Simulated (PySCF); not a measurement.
Labels have come off several samples. The candidates:

A. `C1([SiH2]O)=C(OC)OC=C1`
B. `CO[Si@](N)(O)OC(C)=O`
C. `C#CC(=O)O[Si@H](C)OC`

Spectrum 1. 13C{1H} NMR (computed): δ 179.5 (C), 52.4 (CH3), 24.1 (CH3).

Spectrum 2. 13C{1H} NMR (computed): δ 171.8 (C), 137.4 (CH), 121.3 (CH), 90.4 (C), 56.4 (CH3).

Spectrum 3. 13C{1H} NMR (computed): δ 156.3 (C), 81.5 (CH), 80.2 (C), 53.1 (CH3), -0.7 (CH3).

How the numbers were obtained: σ from GIAO-PBE0/pcSseg-1, GFN2-xTB structure, in PySCF 2.14 (no solvent model, no relativistic terms, averaged over atoms made equivalent by symmetry, fast rotation or ring inversion, one computed conformer).

Referencing at the same level of theory: TMS for 13C. Shifts are as computed. Against solution values, carbons near 30 ppm lie about +3 ppm off and those near 130 ppm about +5 ppm. Of 1309 compounds with measured shifts, 239 miss one by over three times the rms of a fit or turn the order of signals round; such compounds aren't used in these exercises.

Task: Match each spectrum to its structure.

Result: 1–B, 2–A, 3–C.

- Spectrum 1 (B): 3 13C signals; δC 52.4 is a methyl carbon bonded to O; δC 24.1 is a methyl carbon α to a carbonyl.
- Spectrum 2 (A): 5 13C signals; δC 171.8 is an aromatic carbon bearing oxygen; δC 56.4 is a methyl carbon bonded to O.
- Spectrum 3 (C): 5 13C signals; δC 81.5 is a terminal alkyne carbon; δC 80.2 is an alkyne carbon.

Time and hardware: 3 timed runs behind this (PBE0/pcSseg-1 NMR shielding; inputs of 17 to 18 atoms) took 64 to 83 s of wall time each, on one thread of Arm Neoverse N1. The hosts were shared with other jobs, which can slow a run.
